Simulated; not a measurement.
Relaxation of CH9OPSi2 (14 atoms, charge 0, multiplicity 1), to a largest force component of 0.02 eV/Å in at most 40 steps.

These are results of RKS PBE-D4/STO-3G, not measurements.

```xyz
14
Properties=species:S:1:pos:R:3
C -1.708 0.754 -0.185
Si -0.388 -0.421 -0.405
P -0.387 -1.772 1.358
Si 1.712 0.716 -0.581
O 1.974 1.531 0.803
H -2.723 0.309 -0.104
H -1.592 1.419 0.700
H -1.784 1.489 -1.065
H -0.619 -1.257 -1.554
H 0.509 -2.757 0.857
H -1.555 -2.477 1.102
H 2.754 -0.265 -0.767
H 1.557 1.685 -1.728
H 2.236 1.018 1.598
```

Q: Where does it end, and by what steps?

A: It converged. Limits of this set-up: minimal basis. After 6 steps the energy has fallen by 0.883 eV; O5 moved furthest, 0.17 Å.

```csv
step,energy less start (eV),largest force component (eV/Å),accepted
0,0.0000,3.991,yes
1,-0.5529,1.729,yes
2,-0.8164,0.927,yes
3,-0.8319,1.143,yes
4,-0.8817,0.108,yes
5,-0.8828,0.039,yes
6,-0.8830,0.007,yes
```

```xyz
14
Properties=species:S:1:pos:R:3
C -1.774 0.796 -0.199
Si -0.338 -0.425 -0.345
P -0.340 -1.749 1.457
Si 1.648 0.670 -0.551
O 2.110 1.640 0.820
H -2.741 0.271 -0.125
H -1.672 1.434 0.695
H -1.824 1.460 -1.078
H -0.562 -1.208 -1.560
H 0.498 -2.710 0.828
H -1.503 -2.448 1.033
H 2.690 -0.316 -0.865
H 1.608 1.624 -1.653
H 2.188 0.933 1.573
```

Whether the end is a true minimum wasn't checked by a vibrational analysis.

Run time: 32 s on 1 thread of Intel(R) Xeon(R) Platinum 8259CL CPU @ 2.50GHz (Skylake/Cascade Lake), with other jobs on the host, peak memory 0.17 GiB.
